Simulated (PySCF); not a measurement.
NICS in isomers of C8H9F.

Definitions: NICS(0) = −σiso at the ring centroid; NICS(1) = −σiso and NICS(1)zz = −σzz at ±1 Å along the ring normal z. Level: GIAO PBE0/pcSseg-1 (PySCF, non-relativistic, gas phase) on the GFN2-xTB geometries, one conformer each. Atom numbers follow the mapped SMILES.

Problem. Order these rings by mean NICS(1)zz, lowest (most negative) first (ppm).
A. ring C2–C3–C4–C6–C8 in `[CH2:1]=[C:2]1[CH2:3][C@H:4]([F:5])[C:6](=[CH2:7])[C:8]1=[CH2:9]`
B. ring C4–C5–C6–C7–C8–C9 in `[F:1][CH2:2][CH2:3][c:4]1[cH:5][cH:6][cH:7][cH:8][cH:9]1`
C. ring C3–C4–C5–C6–C8–C9 in `[CH3:1][CH2:2][c:3]1[cH:4][cH:5][c:6]([F:7])[cH:8][cH:9]1`

Solution. B (-29.1), C (-27.6), A (-1.8).

```tsv
SMILES	ring	NICS(0)	NICS(1)	NICS(1)zz	HOMA	rms pucker (Å)	ring atoms with four or more neighbours
FCCc1ccccc1	6-membered carbocycle; formal bonds all aromatic	-8.7	-11.5	-29.1	1.00	0.00	0
CCc1ccc(F)cc1	6-membered carbocycle; formal bonds all aromatic	-10.3	-11.4	-27.6	0.99	0.00	0
C=C1C[C@H](F)C(=C)C1=C	5-membered carbocycle; formal bonds all single	-0.4	-3.5	-1.8	–	0.11	2
```

NICS(0) gives another order. The isotropic NICS(1) gives the same order. HOMA uses Krygowski's 1993 parameters; it is left out where a ring has a four-coordinate atom, a triple bond, no multiple bond or a kind of bond without parameters. NICS(1) and NICS(1)zz are means over the two faces.

Cost: 3 timed runs behind this (PBE0/pcSseg-1 NMR shielding; inputs of 18 atoms) took 30 s to 2.6 min of wall time each, on one thread of Arm Neoverse V2 or Intel Xeon at 2.5 GHz (where recorded). Some hosts were shared, so the times are rough.
